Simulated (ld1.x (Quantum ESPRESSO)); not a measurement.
Transferability test, ultrasoft potential for hafnium

```json
{
 "Element": "hafnium",
 "Generator": "ld1.x (Quantum ESPRESSO) 7.5",
 "Type": "ultrasoft",
 "Functional": "PBE",
 "Relativity": "scalar-relativistic",
 "Frozen core": "[Xe]",
 "Valence charge": "18",
 "Reference configuration": "4f14 5d2 6s1.5 6p0.5",
 "Partial waves": "6s (bound): rcut 2.30, rcutus 3.15 bohr; 6s channel at 0.05 Ry: rcut 2.30, rcutus 3.15 bohr; 6p (bound): rcut 2.75, rcutus 3.55 bohr; 6p channel at 0.25 Ry: rcut 2.75, rcutus 3.55 bohr; 5d (bound): rcut 2.20, rcutus 2.80 bohr; 5d channel at 0.1 Ry: rcut 2.20, rcutus 2.80 bohr; 4f (bound): rcut 0.95, rcutus 1.15 bohr; 4f channel at 1.3 Ry: rcut 0.95, rcutus 1.15 bohr",
 "Local potential": "all-electron potential smoothed inside 1.35 bohr (lloc = -1)",
 "Core correction": "none",
 "Augmentation charge": "PSQ, inside the norm-conserving radii"
}
```

Energies are relative to the spin-unpolarised reference configuration 4f14 5d2 6s1.5 6p0.5; without spin polarisation the order of configurations can differ from experiment. Not all tests gave a result: 1 of 7 tests not solved or not reliable. Left out of the table: 4f14 5d0 6s0 6p0 (solver errors, printed error -3583 eV).

Its overlap operator is not positive definite in a basis up to 400 Ry (lowest eigenvalue s -0.09), so the file is unfit for use: the generalised eigenproblem breaks down once the basis is large enough, and its test numbers describe a broken file.

| valence configuration | charge | ΔE all-electron (eV) | error AE − PS (meV) |
| --- | --- | --- | --- |
| 4f14 5d2 6s2 6p0 | 0 | -1.884 | +3.1 |
| 4f14 5d2 6s1 6p0 | +1 | 6.092 | +6.4 |
| 4f14 5d2 6s0 6p0 | +2 | 20.272 | +129 |
| 4f14 5d3 6s1 6p0 | 0 | 0.709 | +15 |
| 4f14 5d1 6s0 6p0 | +3 | 42.066 | +246 |
| 4f14 5d1 6s2 6p1 | 0 | 0.078 | +45 |

Note: ghost state, extra bound levels that the all-electron valence spectrum of the same l lacks: p at -147.0 eV (s not tested). A true bound ghost makes a file unfit for plane-wave use.

Cost: the run behind this needed 3.8 s on one thread (processor not recorded).
